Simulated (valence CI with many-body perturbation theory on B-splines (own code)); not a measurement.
The numbers below are computed, except where a source is named.
## Level structure of Mt⁴⁶⁺

Level of theory: configuration interaction combined with many-body perturbation theory (CI+MBPT): three valence electrons over a frozen Dirac-Fock core [Kr] 4d10 4f14, a basis of 9 s, 9 p, 8 d, 6 f, 3 g, 1 h functions for each j, with the one-electron correlation potential Σ1, the two-electron term Σ2, the three-electron term Σ3, Breit, model QED; selected CI, second order for the rest, scaled by the run's own slope (own B-spline code, finite nucleus).

No measured spectrum was set against this ion. As an estimate, large intervals hold to a few tenths of a per cent, small ones and those within an open d or f shell to about a per cent. The list stops below the first excitations out of the core. The start configuration was taken from a lighter ion of the sequence.

Levels 1 to 7 of 7, with energies above the lowest level, (5s^2 5p1/2) J=1/2. "Leading %" is the weight of the configuration and term that name the level; weights of strongly mixed levels are sums over their largest components and can fall short, so below about 35 % the name and the second component can differ from the true leading terms, or belong to a minority configuration. In the jj column 3d3/2^4 stands for four electrons in 3d with j = 3/2.

```tsv
No.	Configuration	Term	J	E (eV)	Leading %	g	Leading jj
1	5s2.5p	2P°	1/2	0.00	100	0.659	5s^2 5p1/2 (100 %)
2	5s.5p2	4P	1/2	106.09	49	2.065	5s 5p1/2^2 (100 %)
3	5s2.5p	2P°	3/2	227.80	100	1.329	5s^2 5p3/2 (100 %)
4	5s.5p2	4P	3/2	321.98	88	1.628	5s 5p1/2 5p3/2 (100 %)
5	5s.5p2	2D	5/2	329.44	64	1.338	5s 5p1/2 5p3/2 (99 %)
6	5s.5p2	2D	3/2	338.39	58	1.022	5s 5p1/2 5p3/2 (98 %)
7	5s.5p2	2P	1/2	339.03	68	1.296	5s 5p1/2 5p3/2 (100 %)
```

The ionisation energy to 5s2 1S_0 of the next ion comes out as 2099 eV. All 7 levels together are meant to be complete up to 358.36 eV.

The run behind this took 75 s on one thread of Arm Neoverse V2. The host was shared with other jobs.
